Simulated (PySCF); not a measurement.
[PySCF: shielding tensors at PBE0/pcSseg-1 (GIAO); GFN2-xTB geometry; non-relativistic; one conformer; averaged over atoms made equivalent by symmetry, fast rotation or ring inversion; gas phase]

References, each an isolated molecule treated in the same way: TMS for 1H (31.72 ppm) and 13C (186.93 ppm). Shifts are as computed. Against solution values, carbons near 30 ppm lie about +3 ppm off and those near 130 ppm about +5 ppm; carbons on Cl a further +6 ppm. Of 1211 compounds with measured shifts, 218 miss one by over three times the rms of a fit or turn the order of signals round; such compounds aren't used in these exercises. Carbons bonded to Cl come out too deshielded. OH and NH positions are gas-phase values without hydrogen bonding to other molecules.

Task: Order these molecules by the shift of their most shielded carbon-bound hydrogen, lowest δ first.
A. CN[SiH]([SiH3])[SiH3]
B. CC(=O)O[C@@H](C)[C@@H](C)Cl
C. O=C1OC[C@H](C(F)F)O1
D. COc1cn(C)nn1

Result: B (1.46 ppm, hydrogen on a methyl carbon), A (2.76 ppm, hydrogen on a methyl carbon bonded to N), D (4.12 ppm, hydrogen on a methyl carbon bonded to N), C (4.56 ppm, hydrogen on an sp3 CH2 bonded to O).

Task: Order these molecules by the shift of their most shielded carbon, lowest δ first.
A. O=C1OC[C@H](C(F)F)O1
B. COc1cnn(C)n1
C. COc1cn(C)nn1
D. CC(=O)O[C@@H](C)[C@@H](C)Cl

Result: D (20.9 ppm, methyl carbon), C (37.2 ppm, methyl carbon bonded to N), B (41.7 ppm, methyl carbon bonded to N), A (64.0 ppm, sp3 CH2 bonded to O).

Task: How many 13C and 1H signals does each give (equivalence by symmetry and fast rotation, but not about amide C–N or C=N bonds)? `CN[SiH]([SiH3])[SiH3]`, `O=C1OC[C@H](C(F)F)O1`, `COc1cnn(C)n1`, `CC(=O)O[C@@H](C)[C@@H](C)Cl`, `COc1cn(C)nn1`

Result: CN[SiH]([SiH3])[SiH3]: 1 C, 4 H; O=C1OC[C@H](C(F)F)O1: 4 C, 4 H; COc1cnn(C)n1: 4 C, 3 H; CC(=O)O[C@@H](C)[C@@H](C)Cl: 6 C, 5 H; COc1cn(C)nn1: 4 C, 3 H.

Run times: 5 timed runs behind this (PBE0/pcSseg-1 NMR shielding; inputs of 13 to 20 atoms) took 19 to 62 s of wall time each (median 32 s), on one thread of various Arm Neoverse and Intel Xeon processors (where recorded). Some hosts were shared with other jobs.
